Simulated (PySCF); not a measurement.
C$_{2}$H$_{6}$AlNO$_{2}$ (SMILES CC#N.[OH][AlH][OH]), singlet, at a GFN2-xTB geometry (such geometries of metal compounds can be far from the true shape); PySCF with CASSCF(2,4)/6-31G.

The PySCF input:
```python
from pyscf import gto, scf, mcscf
import numpy

mol = gto.M(
    atom='''
Al   -0.14006366    0.34500019   -1.13996693
H    -1.23298641   -0.69160318   -1.35425091
O     1.30510264   -0.09874643   -1.81240200
H     2.12086049   -0.32842966   -2.22779609
O    -0.73338380    1.88128143   -0.98236774
H    -1.06413761    2.76365228   -0.92995859
C    -0.41083503   -1.62273248    2.77595186
C    -0.05029514   -0.77175269    1.68841245
N     0.24383375   -0.08536652    0.82175309
H    -0.83132967   -1.02720197    3.58576089
H     0.46898394   -2.15617188    3.13466100
H    -1.15436892   -2.34105148    2.43085402
''',
    basis='6-31g',
    verbose=4,
)

mf = scf.RHF(mol)
mf.kernel()
mc = mcscf.CASSCF(mf, 4, 2)
mc.fix_spin_(ss=0.0)
mc.conv_tol = 1e-5
mc.kernel()
occ = numpy.linalg.eigvalsh(mc.fcisolver.make_rdm1(mc.ci, mc.ncas, mc.nelecas))[::-1]
ss = mc.fcisolver.spin_square(mc.ci, mc.ncas, mc.nelecas)[0]
print('natural occupations', occ.round(4), ' <S^2>', round(ss, 4))
```

It wrote (shortened):

```
PySCF version 2.14.0

[INPUT] verbose = 4
[INPUT] num. atoms = 12
[INPUT] num. electrons = 54
[INPUT] charge = 0
[INPUT] spin (= nelec alpha-beta = 2S) = 0
[INPUT] symmetry False subgroup None
[INPUT] Mole.unit = angstrom
[INPUT] Symbol           X                Y                Z      unit          X                Y                Z       unit  Magmom
[INPUT]  1 Al    -0.140063660000   0.345000190000  -1.139966930000 AA   -0.264681957404   0.651955872023  -2.154225288761 Bohr   0.0
[INPUT]  2 H     -1.232986410000  -0.691603180000  -1.354250910000 AA   -2.330006630211  -1.306940597078  -2.559163323843 Bohr   0.0
[INPUT]  3 O      1.305102640000  -0.098746430000  -1.812402000000 AA    2.466286554047  -0.186603708479  -3.424943407614 Bohr   0.0
[INPUT]  4 H      2.120860490000  -0.328429660000  -2.227796090000 AA    4.007845474511  -0.620642108584  -4.209924471477 Bohr   0.0
[INPUT]  5 O     -0.733383800000   1.881281430000  -0.982367740000 AA   -1.385894526193   3.555106665930  -1.856405982208 Bohr   0.0
[INPUT]  6 H     -1.064137610000   2.763652280000  -0.929958590000 AA   -2.010928641749   5.222545912730  -1.757367042287 Bohr   0.0
[INPUT]  7 C     -0.410835030000  -1.622732480000   2.775951860000 AA   -0.776365689077  -3.066519960636   5.245788750377 Bohr   0.0
[INPUT]  8 C     -0.050295140000  -0.771752690000   1.688412450000 AA   -0.095044039997  -1.458401219996   3.190637115806 Bohr   0.0
[INPUT]  9 N      0.243833750000  -0.085366520000   0.821753090000 AA    0.460779007426  -0.161319343007   1.552888282115 Bohr   0.0
[INPUT] 10 H     -0.831329670000  -1.027201970000   3.585760890000 AA   -1.570985395525  -1.941130397914   6.776106030277 Bohr   0.0
[INPUT] 11 H      0.468983940000  -2.156171880000   3.134661000000 AA    0.886251203419  -4.074574330689   5.923650783355 Bohr   0.0
[INPUT] 12 H     -1.154368920000  -2.341051480000   2.430854020000 AA   -2.181441105510  -4.423946140708   4.593648346598 Bohr   0.0

nuclear repulsion = 269.732778923372
number of shells = 44
number of NR pGTOs = 180
number of NR cGTOs = 70
basis = 6-31g
ecp = {}

******** <class 'pyscf.scf.hf.RHF'> ********
method = RHF
initial guess = minao
damping factor = 0
level_shift factor = 0
DIIS = <class 'pyscf.scf.diis.CDIIS'>
diis_start_cycle = 1
diis_space = 8
diis_damp = 0
SCF conv_tol = 1e-09
SCF conv_tol_grad = None
SCF max_cycles = 50
direct_scf = True
direct_scf_tol = 1e-13
Set gradient conv threshold to 3.16228e-05
Initial guess from minao.
init E= -525.98610734291
  HOMO = -0.352861507805669  LUMO = 0.0445877421202174  gap/eV = 10.81514
cycle= 1 E= -525.089962097861  delta_E= 0.896  |g|= 0.895  |ddm|= 3.06
  HOMO = -0.28820411465673  LUMO = 0.0882225629497939  gap/eV = 10.24309
cycle= 2 E= -525.205050763754  delta_E= -0.115  |g|= 0.636  |ddm|= 1.24
  HOMO = -0.376933853448002  LUMO = 0.119465302645432  gap/eV = 13.50771
cycle= 3 E= -525.283589164527  delta_E= -0.0785  |g|= 0.0918  |ddm|= 0.491
  HOMO = -0.378940680158543  LUMO = 0.133609064228472  gap/eV = 13.94719
cycle= 4 E= -525.285755164356  delta_E= -0.00217  |g|= 0.0499  |ddm|= 0.117
  HOMO = -0.379771205565113  LUMO = 0.134923601687171  gap/eV = 14.00556
cycle= 5 E= -525.286329158462  delta_E= -0.000574  |g|= 0.00654  |ddm|= 0.0548
  HOMO = -0.379678546354428  LUMO = 0.133537939180272  gap/eV = 13.96533
cycle= 6 E= -525.286350352819  delta_E= -2.12e-05  |g|= 0.00288  |ddm|= 0.0126
  HOMO = -0.379670965375575  LUMO = 0.134078646172419  gap/eV = 13.97984
cycle= 7 E= -525.28635391735  delta_E= -3.56e-06  |g|= 0.000714  |ddm|= 0.00606
  HOMO = -0.379752475783184  LUMO = 0.134082619799828  gap/eV = 13.98217
cycle= 8 E= -525.286354295751  delta_E= -3.78e-07  |g|= 0.000272  |ddm|= 0.00146
  HOMO = -0.379755218420647  LUMO = 0.134065075037284  gap/eV = 13.98176
cycle= 9 E= -525.286354396678  delta_E= -1.01e-07  |g|= 0.000143  |ddm|= 0.000618
  HOMO = -0.379749508612929  LUMO = 0.134070200351722  gap/eV = 13.98175
cycle= 10 E= -525.286354429934  delta_E= -3.33e-08  |g|= 4.66e-05  |ddm|= 0.000459
  HOMO = -0.379747153729058  LUMO = 0.134065389900038  gap/eV = 13.98155
cycle= 11 E= -525.286354432622  delta_E= -2.69e-09  |g|= 4.38e-06  |ddm|= 0.000169
  HOMO = -0.379747137808578  LUMO = 0.134065346750003  gap/eV = 13.98155
cycle= 12 E= -525.286354432639  delta_E= -1.68e-11  |g|= 1.19e-06  |ddm|= 1.26e-05
  HOMO = -0.37974726057083  LUMO = 0.134065374828572  gap/eV = 13.98155
Extra cycle  E= -525.286354432636  delta_E= 3.18e-12  |g|= 7.27e-07  |ddm|= 2.03e-06
converged SCF energy = -525.286354432636

******** <class 'pyscf.mcscf.mc1step.CASSCF'> ********
CAS (1e+1e, 4o), ncore = 26, nvir = 40
max_cycle_macro = 50
max_cycle_micro = 4
conv_tol = 1e-05
conv_tol_grad = None
orbital rotation max_stepsize = 0.02
orbital rotation threshold for CI restart = 0.01
augmented hessian ah_max_cycle = 30
augmented hessian ah_conv_tol = 1e-12
augmented hessian ah_linear dependence = 1e-14
augmented hessian ah_level shift = 1e-08
augmented hessian ah_start_tol = 2.5
augmented hessian ah_start_cycle = 3
augmented hessian ah_grad_trust_region = 3
kf_trust_region = 3
kf_interval = 4
ci_response_space = 4
ci_grad_trust_region = 3
with_dep4 0
natorb = False
canonicalization = True
sorting_mo_energy = False
ao2mo_level = 2
internal_rotation = False
******** <class 'pyscf.fci.addons.SpinPenaltyFCISolver'> ********
max. cycles = 50
conv_tol = 1e-08
davidson only = True
linear dependence = 1e-12
level shift = 0.001
max iter space = 12
nroots = 1
pspace_size = 400
spin = None
CASCI E = -525.286392439772  S^2 = 0.0000000
Set conv_tol_grad to 0.00316228
macro iter   1 (  1 JK    1 micro), CASSCF E = -525.286392439772  dE =  0.00000000e+00  S^2 = 0.0000000
               |grad[o]|=0.000233  |grad[c]|=1.83e-07  |ddm|=4.44e-16  |maxRot[o]|=    0
1-step CASSCF converged in   1 macro (  1 JK   1 micro) steps
CASSCF canonicalization
Density matrix diagonal elements [1.99992881e+00 3.80237843e-05 2.35087278e-06 3.08155775e-05]
CASSCF energy = -525.286392439772
CASCI E = -525.286392439772  E(CI) = -1.17239962577275  S^2 = 0.0000000
natural occupations [1.9999e+00 1.0000e-04 0.0000e+00 0.0000e+00]  <S^2> 0.0
```
